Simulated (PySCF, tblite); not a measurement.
Isomers of C5H3N2O (doublet state). Computed values, GFN2-xTB/tblite, gas phase, harmonic and unscaled. The method is semi-empirical: single wavenumbers can be off by several per cent or more. One conformer each. Open shells enter through the occupations alone, without spin polarisation, and single modes of such species can be off by tens of per cent.

Electronic energies: B3LYP/pcH-1 single points on the GFN2-xTB geometries (PySCF, gas phase).

| SMILES | electronic energy, lowest = 0 (kcal/mol) |
| --- | --- |
| N#C[C]1OC[C@@H]1C#N | 0.0 |
| N#C[C]1CO[C@H]1C#N | 7.3 |
| N#C[C@@H]1[CH]O[C@H]1C#N | 12.4 |
| N#C/C=[C]\OCC#N | 17.5 |
| N#C/[C]=C\OCC#N | 9.3 |

Task: How do GFN2-xTB zero-point energies change the relative energies?

Result: 
```json
{"SMILES": "N#C[C]1OC[C@@H]1C#N", "ZPE (kcal/mol)": "43.7", "of it from modes above 1550 cm⁻¹": "19.4", "electronic (kcal/mol)": "0.0", "with ZPE, lowest = 0 (kcal/mol)": "0.0", "lowest mode (cm⁻¹)": "77", "rings": "1"}
{"SMILES": "N#C[C]1CO[C@H]1C#N", "ZPE (kcal/mol)": "42.9", "of it from modes above 1550 cm⁻¹": "19.0", "electronic (kcal/mol)": "7.3", "with ZPE, lowest = 0 (kcal/mol)": "6.4", "lowest mode (cm⁻¹)": "70", "rings": "1"}
{"SMILES": "N#C/[C]=C\\OCC#N", "ZPE (kcal/mol)": "41.8", "of it from modes above 1550 cm⁻¹": "21.6", "electronic (kcal/mol)": "9.3", "with ZPE, lowest = 0 (kcal/mol)": "7.3", "lowest mode (cm⁻¹)": "36", "rings": "0"}
{"SMILES": "N#C[C@@H]1[CH]O[C@H]1C#N", "ZPE (kcal/mol)": "43.1", "of it from modes above 1550 cm⁻¹": "19.7", "electronic (kcal/mol)": "12.4", "with ZPE, lowest = 0 (kcal/mol)": "11.8", "lowest mode (cm⁻¹)": "77", "rings": "1"}
{"SMILES": "N#C/C=[C]\\OCC#N", "ZPE (kcal/mol)": "41.9", "of it from modes above 1550 cm⁻¹": "22.0", "electronic (kcal/mol)": "17.5", "with ZPE, lowest = 0 (kcal/mol)": "15.6", "lowest mode (cm⁻¹)": "27", "rings": "0"}
```

The zero-point energies span 1.9 kcal/mol, from `N#C/[C]=C\OCC#N` to `N#C[C]1OC[C@@H]1C#N`. The order is unchanged.

Task: And how do the electronic energies of GFN2-xTB itself compare?

Result: `N#C[C]1OC[C@@H]1C#N` 0.0; `N#C[C]1CO[C@H]1C#N` 8.9; `N#C/[C]=C\OCC#N` 19.7; `N#C[C@@H]1[CH]O[C@H]1C#N` 17.1; `N#C/C=[C]\OCC#N` 23.8 kcal/mol, lowest = 0. Against the energies above, taken from the same isomer `N#C[C]1OC[C@@H]1C#N`, the largest difference is 10.4 kcal/mol.

Task: What do entropy and thermal enthalpy add at 298.15 K and 1 bar (rigid rotor, harmonic oscillator, one conformer each)?

Result: 
| SMILES | point group | symmetry number | S (cal/(mol K)) | H − H(0) (kcal/mol) | ZPE + H − H(0) − TS (kcal/mol) |
| --- | --- | --- | --- | --- | --- |
| N#C[C]1OC[C@@H]1C#N | C1 | 1 | 86.6 | 5.18 | 23.1 |
| N#C[C]1CO[C@H]1C#N | C1 | 1 | 87.3 | 5.24 | 22.1 |
| N#C/[C]=C\OCC#N | Cs | 1 | 94.4 | 5.88 | 19.5 |
| N#C[C@@H]1[CH]O[C@H]1C#N | C1 | 1 | 86.4 | 5.19 | 22.5 |
| N#C/C=[C]\OCC#N | C1 | 1 | 92.6 | 5.76 | 20.0 |

S holds R ln(2S + 1) for the spin.

Wall-clock times with 11 atoms in the input: PySCF (5 runs), 36 to 67 s each. They ran on one thread of various AMD EPYC, Arm Neoverse and Intel Xeon processors. Each time covers all that its run computed. The hosts were shared with other jobs.
